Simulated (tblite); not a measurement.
Computed with GFN2-xTB (tblite): harmonic, unscaled wavenumbers at the GFN2-xTB geometry, gas phase. Against measured fundamentals such values can be off by several per cent, at times by over 20. Modes of hydrogen on silicon can be 10 to 20 % off. One conformer each. Open shells enter through the occupations alone, without spin polarisation, and single modes of such species can be off by tens of per cent. Thermal functions are those of the rigid rotor and harmonic oscillator, without mixing of conformers.

Question: Order these by their ideal-gas entropy at 298.15 K and 1 bar, highest first (J/(mol K)).
A. `COC(=O)c1oc(OC)cp1`
B. `[CH2]C#N` [radical]
C. `F/C=C(\[SiH3])C[SiH3]`
D. `CC1=CN2N=NC=C2C=C1`
E. `N#C[C@@H]1CCC[C@@]2(F)O[C@@H]12`
F. `CN/N=C(\C)C(C)(C)C`

Answer: A (459.3), F (442.1), C (407.5), E (380.7), D (364.6), B (249.0).

```tsv
SMILES	atoms	mass (u)	symmetry number	modes under 300 cm⁻¹	ZPE (kJ/mol)	S translation (J/(mol K))	S rotation	S vibration	S spin	S	Cp
COC(=O)c1oc(OC)cp1	18	174.01	1	10	327.4	173.2	128.6	157.5	0.0	459.3	176.0
CN/N=C(\C)C(C)(C)C	25	128.13	1	10	582.5	169.4	122.9	149.8	0.0	442.1	192.4
F/C=C(\[SiH3])C[SiH3]	15	120.02	1	7	259.2	168.6	120.2	118.7	0.0	407.5	154.3
N#C[C@@H]1CCC[C@@]2(F)O[C@@H]12	18	141.06	1	4	365.6	170.6	122.6	87.5	0.0	380.7	145.4
Cc1ccc2cnnn2c1	17	133.06	1	4	341.1	169.9	121.1	73.7	0.0	364.6	136.0
[CH2]C#N	5	40.02	2	0	79.6	154.9	77.4	11.0	5.8	249.0	53.1
```

Entropies and Cp are for 298.15 K and 1 bar.

Cost: 3 of the runs behind this (GFN2-xTB harmonic vibrations; inputs of 5 to 25 atoms) needed 0.09 to 1.1 s of wall time each, on one thread of AMD EPYC or Arm Neoverse V1. The hosts were shared with other jobs, which can slow a run.
